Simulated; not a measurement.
The numbers below are computed, except where a source is named.
The actinium ion Ac4+, configuration [Xe] 4f14 5d10 6s1 6p5 5f1 (not the ground configuration). Code: a radial shooting solver on a logarithmic mesh with Libxc functionals. Model: scalar-relativistic Kohn-Sham, TASK exchange with Perdew-Wang LDA correlation, spin-polarised, spherical densities, finite nucleus; open shells are filled with parallel spins first (spin-orbit coupling, left out, can overturn this in heavy ions); meta-GGA in the generalised Kohn-Sham scheme; Fermi nuclear charge, rms radius 5.6697 fm.

Radial electron density D(r) = 4 pi r^2 rho(r):

r (bohr)  D(r) (e/bohr)  spin D(r)
0.001888          41.66    0.00763
0.002559          58.59     0.0104
0.003467          78.91     0.0133
0.004662          99.79     0.0157
0.006318          117.9     0.0164
0.008563          127.0     0.0147
0.0116            123.7     0.0117
0.01573           114.1     0.0131
0.02115           114.9     0.0265
0.02866           138.8     0.0502
0.03884           168.9     0.0543
0.05264           166.1     0.0113
0.07077           139.7    -0.0105
0.09591           147.5     0.0829
0.13              164.3      0.133
0.1762            120.2     0.0999
0.2388            101.2      0.309
0.321             116.3      0.212
0.435             73.76     0.0728
0.5896            39.02      0.541
0.7991            31.69      0.406
1.074             17.69       1.16
1.456             8.683       2.40
1.973             4.743       1.60
2.674             1.345      0.379
3.624            0.1260     0.0282
4.873          0.003877    0.00112

D(r) has 4 maxima, at r = 0.00913, 0.0445, 0.124, 0.308 bohr, and minima at 0.0182, 0.0785, 0.220 bohr, inside which lie 1.85, 10.89, 30.13 electrons.

Time and hardware: the calculation behind this took 0.28 s of wall time on one thread (processor not recorded).
